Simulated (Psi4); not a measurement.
C$_{6}$H$_{17}$N$_{2}$Si (SMILES CC[N][SiH2]N(CC)CC), doublet, geometry from GFN2-xTB; PBE0/3-21G (Psi4).

Psi4 was given this input:
```
memory 2 GB

molecule {
0 2
  C     3.79551833    1.05668559    0.47671549
  C     2.97078760   -0.15137827    0.03574709
  N     1.59815155    0.08325069    0.19528525
  Si    0.33858793   -0.98820113   -0.10010172
  N    -1.03089899   -0.03766488    0.39780868
  C    -2.23672667   -0.68323723    0.80686329
  C    -2.97449729   -1.39850284   -0.32855845
  C    -1.06691147    1.36784790    0.14421686
  C    -1.57214300    1.73780857   -1.25374648
  H     4.85758375    0.85595104    0.35928471
  H     3.58908112    1.28351768    1.51917645
  H     3.53001657    1.92402829   -0.12204740
  H     3.20503351   -0.39927559   -1.01337782
  H     3.27684778   -1.03620774    0.61759152
  H     0.27454706   -2.20184359    0.73253205
  H     0.21461642   -1.45078354   -1.50171092
  H    -1.97754326   -1.43307055    1.56276927
  H    -2.90527168    0.05210016    1.26829047
  H    -2.33533697   -2.16355096   -0.75877365
  H    -3.25064475   -0.69851899   -1.11207984
  H    -3.87740016   -1.86688826    0.05656805
  H    -0.03807611    1.72244931    0.24362520
  H    -1.69538410    1.85896820    0.89747116
  H    -2.62256715    1.48074746   -1.36984618
  H    -1.45966307    2.80726034   -1.41390673
  H    -0.99300288    1.20548992   -2.00322696
}

set basis 3-21g
set reference uks
set damping_percentage 50

energy('pbe0')
print_variables()
```

Write the output that Psi4 gives for this input, abridged.


```
   => Loading Basis Set <=

    Name: 3-21G
    Role: ORBITAL
    Keyword: BASIS

         ---------------------------------------------------------
                                   SCF
               by Justin Turney, Rob Parrish, Andy Simmonett
                          and Daniel G. A. Smith
                              UKS Reference
         ---------------------------------------------------------

  ==> Geometry <==

    Molecular point group: c1
    Full point group: C1

    Geometry (in Angstrom), charge = 0, multiplicity = 2:

       Center              X                  Y                   Z               Mass
    ------------   -----------------  -----------------  -----------------  -----------------
         C            3.780469523080     1.069794043443     0.462755302635    12.000000000000
         C            2.955738793080    -0.138269816557     0.021786902635    12.000000000000
         N            1.583102743080     0.096359143443     0.181325062635    14.003074004430
         SI           0.323539123080    -0.975092676557    -0.114061907365    27.976926534650
         N           -1.045947796920    -0.024556426557     0.383848492635    14.003074004430
         C           -2.251775476920    -0.670128776557     0.792903102635    12.000000000000
         C           -2.989546096920    -1.385394386557    -0.342518637365    12.000000000000
         C           -1.081960276920     1.380956353443     0.130256672635    12.000000000000
         C           -1.587191806920     1.750917023443    -1.267706667365    12.000000000000
         H            4.842534943080     0.869059493443     0.345324522635     1.007825032230
         H            3.574032313080     1.296626133443     1.505216262635     1.007825032230
         H            3.514967763080     1.937136743443    -0.136007587365     1.007825032230
         H            3.189984703080    -0.386167136557    -1.027338007365     1.007825032230
         H            3.261798973080    -1.023099286557     0.603631332635     1.007825032230
         H            0.259498253080    -2.188735136557     0.718571862635     1.007825032230
         H            0.199567613080    -1.437675086557    -1.515671107365     1.007825032230
         H           -1.992592066920    -1.419962096557     1.548809082635     1.007825032230
         H           -2.920320486920     0.065208613443     1.254330282635     1.007825032230
         H           -2.350385776920    -2.150442506557    -0.772733837365     1.007825032230
         H           -3.265693556920    -0.685410536557    -1.126040027365     1.007825032230
         H           -3.892448966920    -1.853779806557     0.042607862635     1.007825032230
         H           -0.053124916920     1.735557763443     0.229665012635     1.007825032230
         H           -1.710432906920     1.872076653443     0.883510972635     1.007825032230
         H           -2.637615956920     1.493855913443    -1.383806367365     1.007825032230
         H           -1.474711876920     2.820368793443    -1.427866917365     1.007825032230
         H           -1.008051686920     1.218598373443    -2.017187147365     1.007825032230

  Running in c1 symmetry.

  Rotational constants: A =      0.07815  B =      0.02314  C =      0.01984 [cm^-1]
  Rotational constants: A =   2342.86344  B =    693.64717  C =    594.79999 [MHz]
  Nuclear repulsion =  570.065235296587275

  Charge       = 0
  Multiplicity = 2
  Electrons    = 81
  Nalpha       = 41
  Nbeta        = 40

  ==> Algorithm <==

  SCF Algorithm Type is DF.
  DIIS enabled.
  MOM disabled.
  Fractional occupation disabled.
  Guess Type is SAD.
  Energy threshold   = 1.00e-06
  Density threshold  = 1.00e-06
  Integral threshold = 1.00e-12

  ==> Primary Basis <==

  Basis Set: 3-21G
    Blend: 3-21G
    Number of shells: 81
    Number of basis functions: 119
    Number of Cartesian functions: 119
    Spherical Harmonics?: false
    Max angular momentum: 1

  ==> DFT Potential <==

[...]
   @DF-UKS iter  26:  -633.84260980098838   -5.72221e-04   1.81715e-06 DIIS/DAMP=50%
   @DF-UKS iter  27:  -633.84164264653850    9.67154e-04   1.74381e-06 DIIS/DAMP=50%
   @DF-UKS iter  28:  -633.84147566514901    1.66981e-04   1.21202e-06 DIIS/DAMP=50%
   @DF-UKS iter  29:  -633.84165797467949   -1.82310e-04   2.04302e-07 DIIS/DAMP=50%
   @DF-UKS iter  30:  -633.84107594235491    5.82032e-04   5.13601e-07 DIIS/DAMP=50%
   @DF-UKS iter  31:  -633.84116045338794   -8.45110e-05   1.67652e-07 DIIS/DAMP=50%
   @DF-UKS iter  32:  -633.84110483670133    5.56167e-05   2.47436e-08 DIIS/DAMP=50%
   @DF-UKS iter  33:  -633.84103381757575    7.10191e-05   5.87082e-08 DIIS/DAMP=50%
   @DF-UKS iter  34:  -633.84100962249352    2.41951e-05   1.22084e-07 DIIS/DAMP=50%
   @DF-UKS iter  35:  -633.84096027338865    4.93491e-05   1.02330e-07 DIIS/DAMP=50%
   @DF-UKS iter  36:  -633.84093905255384    2.12208e-05   7.85000e-08 DIIS/DAMP=50%
   @DF-UKS iter  37:  -633.84093207504145    6.97751e-06   5.93013e-08 DIIS/DAMP=50%
   @DF-UKS iter  38:  -633.84092623599167    5.83905e-06   3.20121e-08 DIIS/DAMP=50%
   @DF-UKS iter  39:  -633.84092981900471   -3.58301e-06   1.84294e-08 DIIS/DAMP=50%
   @DF-UKS iter  40:  -633.84093033406589   -5.15061e-07   6.30293e-09 DIIS/DAMP=50%
  Energy and wave function converged.

  ==> Post-Iterations <==

   Electrons on quadrature grid:
      Nalpha   =   41.0001099984 ; deviation = 1.100e-04
      Nbeta    =   40.0001088774 ; deviation = 1.089e-04
      Ntotal   =   81.0002188758 ; deviation = 2.189e-04

   @Spin Contamination Metric:   4.114063611E-03
   @S^2 Expected:                7.500000000E-01
   @S^2 Observed:                7.541140636E-01
   @S   Expected:                5.000000000E-01
   @S   Observed:                5.000000000E-01

    Orbital Energies [Eh]
    ---------------------

    Alpha Occupied:

[...]
    Alpha Virtual:

[...]
    Beta Occupied:

[...]
      40A     -0.195050

    Beta Virtual:

[...]
     119A      2.689517

    Final Occupation by Irrep:
              A
    DOCC [    40 ]
    SOCC [     1 ]
    NA   [    41 ]
    NB   [    40 ]

  @DF-UKS Final Energy:  -633.84093033406589

   => Energetics <=

    Nuclear Repulsion Energy =            570.0652352965872751
    One-Electron Energy =               -1997.9386622193851508
    Two-Electron Energy =                 849.4145975394271773
    DFT Exchange-Correlation Energy =     -55.3821009506951327
    Empirical Dispersion Energy =           0.0000000000000000
    VV10 Nonlocal Energy =                  0.0000000000000000
    Total Energy =                       -633.8409303340658880

  UHF NO Occupations:
  HONO-2 :   39  A 1.9994962
  HONO-1 :   40  A 1.9991754
  HONO-0 :   41  A 1.0000000
  LUNO+0 :   42  A 0.0008246
  LUNO+1 :   43  A 0.0005038
  LUNO+2 :   44  A 0.0003273
  LUNO+3 :   45  A 0.0001639

Computation Completed

Properties will be evaluated at   0.000000,   0.000000,   0.000000 [a0]

Properties computed using the SCF density matrix

 Multipole Moments:

 ------------------------------------------------------------------------------------
     Multipole            Electronic (a.u.)      Nuclear  (a.u.)        Total (a.u.)
 ------------------------------------------------------------------------------------

 L = 1.  Multiply by 2.5417464519 to convert [e a0] to [Debye]
 Dipole X            :          2.6537121           -2.3034880            0.3502241
 Dipole Y            :         -2.2519312            2.0064830           -0.2454482
 Dipole Z            :          1.9942906           -2.1368561           -0.1425655
 Magnitude           :                                                    0.4508067

 ------------------------------------------------------------------------------------

  Variable Map:
  ----------------------------------------------------------------------------
[...]
  Array Variable Map:
  ----------------------------------------------------------------------------
[...]
[...]
```
